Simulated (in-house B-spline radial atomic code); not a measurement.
Atomic self-consistent-field run: Sg3+. Level of theory: Dirac-Kohn-Sham PBE0, spherical fractional occupations, exact exchange averaged over the configuration, Fermi nucleus of rms radius 5.96664 fm; calculated with an all-electron radial atomic-structure program (B-spline basis).

Command:
```bash
python run_scf.py task.json out
```
Settings (nuclear radius in fm, mass in u):
```
Z                106
configuration    [Rn] 5f14 6d3
hamiltonian      dirac
method           pbe0
spin_polarised   False
nucleus          fermi
rms_radius       5.96664
atomic_mass      269.12849
speed_of_light   137.035999084
exact_exchange   averaged over the configuration
```

Output (hartree, bohr):
```
 radial grid: 77 intervals, B-splines of order 8, outer radius 51.8919 bohr

 iter        energy (Eh)    residual
    1      -40734.318151    2.97e+00
    2      -40739.397358    3.08e-01
    3      -40739.888727    1.08e-01
    4      -40739.935062    4.17e-02
    5      -40739.939266    1.03e-02
    6      -40739.939977    1.81e-03
    7      -40739.939996    2.80e-04
    8      -40739.939998    3.52e-05
    9      -40739.939998    1.15e-06
   10      -40739.939998    5.75e-08

 total energy                    -40739.94000
 kinetic                           54934.1990
 electron-nucleus                -109751.9564
 Hartree                           14701.9380
 exact exchange                     -151.4316
 exchange-correlation               -472.6891

 first-order corrections (not in the total)
   Gaunt                            71.5073
   retardation                      -7.3598
   frequency dependence             -1.9709
   self-energy                      65.1857
   Uehling                         -20.8356
   Wichmann-Kroll                    1.2698
   recoil                            0.0428

 orbital      occ     eigenvalue          <r>       <r^2>       <1/r>       <r^4>     <1/r^3>       r_max    small
 1s1/2      2.000     -6077.9271    0.0108796  0.00017047     162.572 8.82688e-08           -    0.006081  1.79e-01
 2s1/2      2.000     -1205.4935    0.0446997  0.00244584     42.7059 1.10104e-05           -     0.03844  4.35e-02
 2p1/2      2.000     -1170.4790     0.035243  0.00161434     42.9562 5.93296e-06           -     0.02597  4.40e-02
 2p3/2      4.000      -877.4999    0.0475751  0.00276443     26.9108 1.51037e-05     63532.1     0.03693  3.45e-02
 3s1/2      2.000      -319.3288     0.117567   0.0160042     15.1833 0.000392894           -      0.1098  1.52e-02
 3p1/2      2.000      -302.7013     0.109281   0.0141045     15.1524 0.000322077           -      0.1005  1.53e-02
 3p3/2      4.000      -232.6269      0.13125   0.0200796     10.8846 0.000632512     16977.6      0.1218  1.25e-02
 3d3/2      4.000      -206.7225     0.112252   0.0148019     10.7819 0.000386077     2856.05     0.09256  1.24e-02
 3d5/2      6.000      -193.9675     0.118408   0.0163425     10.0721 0.000461411     1993.92     0.09795  1.17e-02
 4s1/2      2.000       -89.3012     0.252782   0.0723529      6.4899  0.00748671           -      0.2432  5.82e-03
 4p1/2      2.000       -81.3549     0.248876   0.0707422     6.39581  0.00732384           -      0.2378  5.73e-03
 4p3/2      4.000       -61.7923     0.289512   0.0952775     4.94937    0.013142     4858.77      0.2772  4.67e-03
 4d3/2      4.000       -49.3729     0.281851   0.0915156     4.77764    0.012761     789.195      0.2635  4.45e-03
 4d5/2      6.000       -46.0338     0.293112   0.0987415     4.52583   0.0147888      532.88       0.274  4.21e-03
 5s1/2      2.000       -22.6027     0.507604    0.288363     2.96605    0.115802           -      0.4894  2.10e-03
 5p1/2      2.000       -19.1676     0.519243     0.30311     2.85787    0.130021           -      0.4964  1.99e-03
 5p3/2      4.000       -13.8515     0.602111    0.407084      2.3006    0.234897     1304.03      0.5726  1.58e-03
 4f5/2      6.000       -29.6886     0.273601   0.0866326     4.29911   0.0127997     141.739      0.2262  3.86e-03
 4f7/2      8.000       -28.7333     0.278902   0.0898678     4.20495   0.0137127     129.769      0.2307  3.76e-03
 5d3/2      4.000        -8.8234     0.647764    0.476233     2.08626    0.337135      186.02      0.5986  1.34e-03
 5d5/2      6.000        -8.0453     0.674683    0.516507     1.98272    0.397376     122.766      0.6215  1.25e-03
 6s1/2      2.000        -4.4789      1.08605     1.31673     1.26419     2.47005           -       1.003  5.52e-04
 6p1/2      2.000        -3.3405      1.17969     1.56097     1.14949     3.55965           -       1.069  4.66e-04
 6p3/2      4.000        -2.3844      1.42398     2.27367    0.910997     7.60499     214.181       1.273  3.18e-04
 5f5/2      6.000        -2.2946     0.848791    0.851798     1.54396     1.32141     21.1114      0.6973  8.02e-04
 5f7/2      8.000        -2.1563     0.871999    0.900643     1.50085     1.49187     18.8176      0.7118  7.65e-04
 6d3/2      1.200        -1.1597      1.91677     4.19024    0.663303     28.0016     17.6176       1.609  1.68e-04
 6d5/2      1.800        -1.0937       2.0189     4.64248    0.625492     34.2019     11.0802       1.697  1.50e-04
```

Cost of the run: 7 s on 1 thread of Arm Neoverse N1, on a shared host.

For the Dirac Hamiltonian the kinetic term is c α·p + (β - 1)c².
